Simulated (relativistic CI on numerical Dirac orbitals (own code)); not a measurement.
Calculated at this level of theory: Dirac-Coulomb-Breit CI, KLI orbitals optimised for each configuration, QED by a radiative potential, unscaled Slater integrals (own radial code, finite nucleus).

The strongest absorption lines from the ground level of an ion, among the configurations computed and to levels below about 453 eV (vacuum wavelength in Å, gf): 27.551 (0.073), 28.884 (0.54), 29.042 (0.06), 29.183 (1.3), 29.204 (1.2), 29.226 (1.2), 29.948 (0.71), 30.010 (1.5).

Question: Which ion is it?
A. Rf LVII
B. Es LII
C. Mt LXII
D. Fl LXVII

Answer: A. Rf LVII has 48 electrons and the ground level 4s²4p⁶4d¹⁰4f² ³H4; the strongest line goes to 4s²4p⁶4d⁹4f³ ³H°4. The pattern of lines fixes the number of electrons, and along that sequence the line energies rise steadily with the charge (about as its square where n changes within one kind of shell, about linearly where n is kept but much faster in heavy ions where fine structure, which grows about as Z⁴, sets the gap, and irregularly where shells cross), which fixes Z. Configurations outside the model, such as inner-shell arrays, can give stronger lines. At this charge energies of transitions that change n are usually good to better than 1 %, and those within a shell (Δn = 0) to a few per cent.

LS names give the leading component of a level, which can be under half, so a name can repeat, a term be missing and a line seem to break the LS rules.

The run behind this took 1.1 s on one thread (processor not recorded).
